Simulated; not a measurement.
Isolated molecules relaxed with PBE0-D4/def2-TZVP; ΔE leaves out vibrations. CBS: MP2 limit from def2 TZ/QZ plus the TZ coupled-cluster correction, frozen cores. DFT in def2-TZVPP. Scalar relativity is left out up to krypton. One conformer a species, not always the lowest.

`FC[SiH2][ZnH]` + `NCF` → `FC[NH][ZnH]` + `FC[SiH3]`  (cleavage of the Zn–Si bond)

```json
{"species": "`FC[SiH2][ZnH]`", "PBE energy (Eh)": "-2209.31528"}
{"species": "`NCF`", "PBE energy (Eh)": "-194.97575"}
{"species": "`FC[NH][ZnH]`", "PBE energy (Eh)": "-1974.09859"}
{"species": "`FC[SiH3]`", "PBE energy (Eh)": "-430.18738"}
```

Question: Work out ΔE.

Answer: ΔE = (-1974.09859) + (-430.18738) − (-2209.31528) − (-194.97575) = 0.00506 Eh = +13.3 kJ/mol. CCSD(T)/CBS gives -0.6 kJ/mol.

Largest T1 diagnostic among the species: 0.015.

In def2-TZVPP, CCSD(T) changes the Hartree–Fock value by −4.4 kJ/mol (the triples alone add −0.7 kJ/mol) and MP2 changes it by −11.7 kJ/mol.

Wall times of runs on species here (7 to 9 atoms): PBE0-D4/def2-TZVPP single point (4 runs), 1.1 to 2.5 s each; PBE0-D4/def2-TZVP vibrational analysis (3 runs), 32 to 88 s each. They ran on 2 to 4 threads of Arm Neoverse V2 or Intel Xeon Platinum 8581C. The hosts were shared, and the program was a development build.
